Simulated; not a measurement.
Coupled-cluster diagnostics for Al(SMe2)Cl3 (C₂H₆AlCl₃S).

Geometry of the singlet (PBE-D4/def2-SVP):

```xyz
13

Al    1.5754   -1.1415   -0.3054
S    -0.7276   -0.4384   -0.4947
C    -0.5020    1.2875   -1.0356
C    -1.1458   -0.2260    1.2669
H     0.2453    1.7869   -0.3888
H    -1.4777    1.8087   -1.0132
H    -0.1214    1.2342   -2.0730
H    -0.3602    0.3727    1.7676
H    -2.1409    0.2500    1.3525
H    -1.1702   -1.2445    1.6981
Cl    2.1466   -1.1016   -2.3536
Cl    1.3040   -3.0159    0.6636
Cl    2.3746    0.4279    0.9155
```

Correlated methods freeze 27 core orbitals.

Task: Estimate the CCSD(T) correlation energy, the shares of MP2 and (T), T1 and the reference's ⟨S²⟩ for: charge 0, singlet, own geometry in def2-SVP; charge 1, doublet, vertical in def2-SVP; and the rough time on 2 threads of AMD EPYC 7R13 on a shared host and a share (18 GiB) of an NVIDIA H100 80GB HBM3.

Result: 
```json
{"state": "charge 0, singlet, own geometry", "basis": "def2-SVP", "correlation (eV)": "-26.903", "MP2 share (%)": "89.3", "(T) share (%)": "2.5", "T1": "0.009", "⟨S²⟩ (pure)": "0.00 (0.00)", "wall time": "6.5 s"}
{"state": "charge 1, doublet, vertical", "basis": "def2-SVP", "correlation (eV)": "-26.695", "MP2 share (%)": "88.2", "(T) share (%)": "2.9", "T1": "0.036", "⟨S²⟩ (pure)": "0.76 (0.75)", "wall time": "33 s"}
```
Customary marks for T1 are 0.02 (closed shells), 0.045 (open shells) and about 0.05 (3d metals). T1 exceeds 0.02 in 1 of 2 rows and 0.045 in 0; the higher it lies, the less the single-reference result can be trusted.
